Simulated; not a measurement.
All-electron atom: Md32+ in [Xe] 4f14 5d1. Calculated with a radial shooting solver on a logarithmic mesh with Libxc functionals: scalar-relativistic Kohn-Sham, BLYP, spin-polarised, spherical densities, finite nucleus; open shells are filled with parallel spins first (spin-orbit coupling, left out, can overturn this in heavy ions); Fermi nuclear charge, rms radius 5.89 fm (estimated from 0.836 A^(1/3) + 0.57 fm).

Normalised radial functions P(r) = r R(r), r in bohr:

r	5s down	5d up
0.001703	0.2915	0.0002
0.002562	0.3389	0.0006
0.003852	0.3643	0.0019
0.005793	0.3384	0.0053
0.008711	0.2221	0.0150
0.01321	-0.0187	0.0414
0.01986	-0.3335	0.1050
0.02986	-0.5324	0.2401
0.04491	-0.2977	0.4634
0.06753	0.4026	0.6693
0.1016	0.7177	0.5170
0.154	-0.2885	-0.2828
0.2315	-1.0247	-0.9419
0.3482	0.4948	-0.1083
0.5236	1.7146	1.3689
0.7873	0.7838	1.1849
1.193	0.0711	0.2372
1.795	0.0008	0.0081
2.699	0.0000	0.0000

5s down: eigenvalue -1321.7 eV, 4 radial nodes at r = 0.0129, 0.0544, 0.141, 0.316 bohr, <r> = 0.526 bohr, 90 % of the charge inside 0.734 bohr. 5d up: eigenvalue -967.52 eV, 2 radial nodes at r = 0.136, 0.358 bohr, <r> = 0.623 bohr, 90 % of the charge inside 0.880 bohr.

Cost: the run behind this took 0.29 s of wall time on one thread (processor not recorded).
